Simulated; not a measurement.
The numbers below are computed, except where a source is named.
Bk IV, configuration [Xe] 4f14 5d10 5f(up 4.5, down 4.5) 6p6 6s(up 0.75, down 0.25) (fractional occupations, a model configuration).

Code: a radial shooting solver on a logarithmic mesh with Libxc functionals. Model: scalar-relativistic Kohn-Sham, PBE, spin-polarised, spherical densities, finite nucleus; Fermi nuclear charge, rms radius 5.82 fm (estimated from 0.836 A^(1/3) + 0.57 fm).

Energy parts (Ry):
| part | energy |
|---|---|
| total | -64089.3524 |
| kinetic | 77072.2796 |
| electron-nucleus | -163611.3979 |
| Hartree | 23487.7109 |
| exchange-correlation | -1037.9450 |

Orbitals (lengths in bohr, moments of r in powers of bohr; <r^-3> diverges for s and p1/2):
orbital	occ.	eigenvalue (Ry)	<r>	<r^-3>	<1/r>
1s up	1	-9708.236	0.01260	-	135.3
1s down	1	-9708.233	0.01260	-	135.3
2s up	1	-1854.783	0.05284	-	31.93
2s down	1	-1854.781	0.05284	-	31.93
2p up	3	-1511.809	0.04999	59690	25.86
2p down	3	-1511.808	0.04999	59690	25.86
3s up	1	-477.7189	0.1365	-	11.71
3s down	1	-477.7171	0.1365	-	11.71
3p up	3	-383.6584	0.1419	14790	10.02
3p down	3	-383.6566	0.1419	14790	10.02
3d up	5	-308.4194	0.1295	1561	9.237
3d down	5	-308.4176	0.1295	1561	9.237
4s up	1	-126.9111	0.2939	-	5.128
4s down	1	-126.9083	0.2939	-	5.128
4p up	3	-96.24109	0.3188	3998	4.448
4p down	3	-96.23801	0.3188	3998	4.448
4d up	5	-67.60707	0.3298	389.0	4.016
4d down	5	-67.60363	0.3298	389.0	4.016
4f up	7	-38.09991	0.3214	88.88	3.677
4f down	7	-38.09654	0.3214	88.88	3.677
5s up	1	-30.35642	0.6014	-	2.354
5s down	1	-30.35105	0.6014	-	2.354
5p up	3	-20.63467	0.6798	1002	2.013
5p down	3	-20.62857	0.6797	1002	2.013
5d up	5	-11.01161	0.7892	81.07	1.684
5d down	5	-11.00097	0.7887	81.18	1.685
6s up	0.75	-6.04451	1.316	-	1.005
6s down	0.25	-6.01464	1.317	-	1.005
6p up	3	-3.72639	1.625	161.3	0.7935
6p down	3	-3.70250	1.629	160.1	0.7914
5f up	4.5	-2.31280	1.170	9.301	1.133
5f down	4.5	-2.29237	1.171	9.325	1.133

The highest occupied level is 5f down at -31.189 eV. Summed over all electrons, <r^2> = 49.88 bohr^2, which gives a Langevin (diamagnetic) susceptibility term of -39.5 x 10^-6 cm^3/mol.

Cost: the run behind this took 0.44 s on one thread (processor not recorded).
